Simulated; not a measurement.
Task: Species: neutral radon. Configuration: [Rn]. Method: Dirac Kohn-Sham, PBE, spin-unpolarised, spherical densities, finite nucleus; Fermi nuclear charge, rms radius 5.6915 fm; computed with a radial shooting solver on a logarithmic mesh with Libxc functionals. Some entries of the table are withheld. Estimate them.

orbital  occ.  eigenvalue (Ry)  r(max) (bohr)
1s1/2       2        -7228.963       0.009126
2s1/2       2              (1)        0.05366
2p1/2       2        -1266.086        0.03889
2p3/2       4        -1063.933        0.04708
3s1/2       2        -322.4882         0.1511
3p1/2       2        -300.0489         0.1403
3p3/2       4        -254.3284         0.1568
3d3/2       4        -217.6407         0.1212
3d5/2       6        -208.0674         0.1257
4s1/2       2              (2)         0.3381
4p1/2       2        -66.93177         0.3347
4p3/2       4        -55.44026         0.3674
4d3/2       4        -39.31988         0.3569
4d5/2       6        -37.17865         0.3666
4f5/2       6              (3)         0.3187
4f7/2       8              (4)         0.3230
5s1/2       2        -14.73611         0.7211
5p1/2       2        -11.13775         0.7492
5p3/2       4         -8.73699         0.8229
5d3/2       4         -3.57086            (5)
5d5/2       6         -3.24625            (6)
6s1/2       2         -1.59334          1.651
6p1/2       2              (7)          1.885
6p3/2       4              (8)          2.146

Result: 
(1) 2s1/2 eigenvalue (Ry): -1315.184
(2) 4s1/2 eigenvalue (Ry): -76.85386
(3) 4f5/2 eigenvalue (Ry): -16.13855
(4) 4f7/2 eigenvalue (Ry): -15.62109
(5) 5d3/2 r(max) (bohr): 0.9207
(6) 5d5/2 r(max) (bohr): 0.9476
(7) 6p1/2 eigenvalue (Ry): -0.76010
(8) 6p3/2 eigenvalue (Ry): -0.49910

Cost: the calculation behind this needed 0.18 s (wall time) on one thread (processor not recorded).
